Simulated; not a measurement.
Se, charge +1, quartet.

Here is a job for the program.
Input:
```yaml
crystal:
  periodic: [false, false, false]
  atoms:
    - {symbol: Se, position_ang: [0.00000000, 0.00000000, 0.00000000]}
basis:
  gaussian:
    orbitals: 6-31G__.json
hamiltonian:
  xc: pbe0
total_charge: 1
magnetization: {spin_polarized: true, initial_magnetization: 3}
```
The basis file holds 6-31G** in the JSON format of the Basis Set Exchange.

Q: What is the computed <S^2> (PBE0/6-31G**)?

A: 3.751

Q: What is the computed number of basis functions (PBE0/6-31G**)?

A: 35

Q: Estimate the total energy that PBE0/6-31G** returns for this input.

A: -2400.5615 Eh
